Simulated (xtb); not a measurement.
F$_{2}$Ge, charge -1, doublet, geometry from GFN2-xTB (a state made from the parent by changing its charge; the spin is typed, not shown lowest). Base run: GFN1-xTB (xtb).

Input for xtb:
```
$ xtb mol.xyz --gfn 1 --chrg -1 --uhf 1 --json

# file mol.xyz
3

Ge     0.01273408    -0.00945855     0.40380931
F      0.85130033     1.56847282    -0.70909783
F     -0.89657706    -1.53484242    -0.72666861
```

The base run was repeated with changes; each row names its change, and settings that it needs were set with it.

```csv
change,ΔE vs base (kcal/mol),SCF cycles
base,0.000,7
charge = -1; multiplicity = 4,95.4,8
charge = -1; multiplicity = 6,261.7,12
charge = 1; multiplicity = 2,504.6,12
charge = 0; multiplicity = 1,129.8,11
charge = 0; multiplicity = 3,202.7,10
```

All states are at the same geometry, so the differences are vertical. In GFN-xTB differences between charges lack an empirical shift and aren't ionisation energies, and spin states lack spin polarisation.
